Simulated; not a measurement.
C₁₂H₁₆O₂Zr (`C[C@@]12[C@H]3[C@H]4[C@H]5[C@@H]1[Zr]45321678([OH])([OH])[C@@H]2[C@H]1[C@H]6[C@@]7(C)[C@@H]28`), relaxed with RKS PBE0-D4/def2-TZVP from a GFN2-xTB geometry. The force threshold is 0.005 eV/Å; the program also tests the step.

The species carries charge 0 and has multiplicity 1. Zr: def2 effective core potential.

Start:

```xyz
31

C     1.875    2.343   -1.740
C     1.918    0.918   -1.256
C     2.401    0.484    0.006
C     2.303   -0.925    0.052
C     1.749   -1.365   -1.169
C     1.518   -0.231   -1.979
Zr   -0.037    0.062   -0.020
O    -1.221    0.476   -1.457
O    -0.122    1.813    0.730
C    -0.450   -2.251    0.946
C    -0.109   -1.440    2.049
C    -1.113   -0.457    2.196
C    -2.073   -0.650    1.175
C    -3.329    0.153    0.962
C    -1.657   -1.761    0.398
H     1.361    2.407   -2.701
H     2.885    2.738   -1.867
H     1.353    2.971   -1.012
H     2.870    1.119    0.749
H     2.715   -1.562    0.825
H     1.658   -2.396   -1.491
H     1.193   -0.246   -3.013
H    -1.050    1.311   -1.911
H    -1.008    2.195    0.787
H     0.045   -3.172    0.660
H     0.695   -1.627    2.752
H    -1.190    0.254    3.011
H    -4.213   -0.453    1.170
H    -3.387    0.491   -0.077
H    -3.348    1.019    1.624
H    -2.231   -2.218   -0.399
```

(1) By how much does the energy fall, and how many steps does the optimiser take? (An estimate is asked.)

(2) Which bonds change most? (Best estimate.)

(3) Give the relaxed structure. (An estimate is asked.)

Results:

(1) The calculation gave: 63.86 kJ/mol, in 19 steps, 1 of them rejected.

(2) Computed: C2–Zr7 from 2.466 to 2.585 Å; Zr7–C13 from 2.466 to 2.585 Å; Zr7–O8 from 1.907 to 1.998 Å; Zr7–O9 from 1.907 to 1.998 Å.

(3) The program gave:
```xyz
31

C     2.109    2.410   -1.627
C     2.029    0.963   -1.285
C     2.499    0.363   -0.091
C     2.254   -1.020   -0.152
C     1.605   -1.292   -1.378
C     1.482   -0.069   -2.073
Zr   -0.029    0.048   -0.016
O    -1.417    0.303   -1.430
O     0.130    1.893    0.734
C    -0.398   -2.159    1.152
C    -0.147   -1.202    2.161
C    -1.251   -0.323    2.196
C    -2.176   -0.710    1.207
C    -3.479   -0.062    0.892
C    -1.634   -1.847    0.558
H     1.539    2.634   -2.531
H     3.146    2.710   -1.806
H     1.711    3.016   -0.811
H     2.943    0.895    0.739
H     2.511   -1.744    0.606
H     1.275   -2.259   -1.728
H     1.029    0.058   -3.046
H    -1.248    0.766   -2.250
H    -0.546    2.294    1.281
H     0.247   -2.981    0.878
H     0.723   -1.158    2.800
H    -1.362    0.519    2.865
H    -4.314   -0.706    1.182
H    -3.555    0.138   -0.179
H    -3.589    0.884    1.426
H    -2.088   -2.362   -0.276
```

Wall time of a run on this molecule (31 atoms): PBE0-D4/def2-TZVP relaxation, 39 s. It ran on one NVIDIA H100 GPU, with 11 threads (processor not recorded). The program was a development build.
